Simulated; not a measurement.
`[SiH3][SiH]1C[SiH2]O1` → `C1O[SiH2][SiH2][SiH2]1`  (isomerisation)

Calculated with an electronic-structure code (gas phase, PBE0-D4/def2-TZVP geometries, no zero-point term in ΔE). CCSD(T)/CBS adds triple-zeta CCSD(T) − MP2 to the extrapolated MP2 energy (def2 sets, frozen cores). Functionals use def2-TZVPP.

| level | ΔE (kJ/mol) |
| --- | --- |
| LDA (SPW92) | 124.4 |
| B97M-V | 150.3 |
| BHLYP-D4 | 152.2 |
| CAM-B3LYP-D4 | 149.7 |
| r2SCAN | 147.4 |
| r2SCANh | 149.0 |
| RPA@PBE/def2-TZVPP | 147.4 |
| CCSD/def2-SVP | 125.2 |

Problem. What does CCSD(T)/CBS give? (Estimate.)

Solution. Computed: +154.4 kJ/mol. The listed levels differ from it by -30.0, -4.1, -2.2, -4.7, -7.0, -5.4, -7.0, -29.2 kJ/mol.

Largest T1 diagnostic among the species: 0.014.

From r2SCAN to r2SCAN0 (25 % exact exchange), in def2-TZVPP and without D4, ΔE moves by +3.8 kJ/mol. The D4 term adds −3.6 kJ/mol with B3LYP and −1.7 kJ/mol with PBE0; it sums over pairs of atoms, weighted by their polarisabilities, and B3LYP, whose exchange is more repulsive, gets the larger term.

CCSD(T)/CBS has its own doubt, a few kJ/mol and more with outer-core shells, so smaller differences from it don't rank the levels.

B3LYP here is the variant with VWN-RPA as its local correlation; programs differ in this.

Wall times of runs on species here (13 atoms): CAM-B3LYP-D4/def2-TZVPP single point (2 runs), 4.6 to 5.5 s each; PBE0-D4/def2-TZVP vibrational analysis (2 runs), 3.9 to 4.6 min each. They ran on 4 threads of Arm Neoverse V2 or Intel Xeon Platinum 8375C. The hosts were shared with other jobs. The program was a development build.
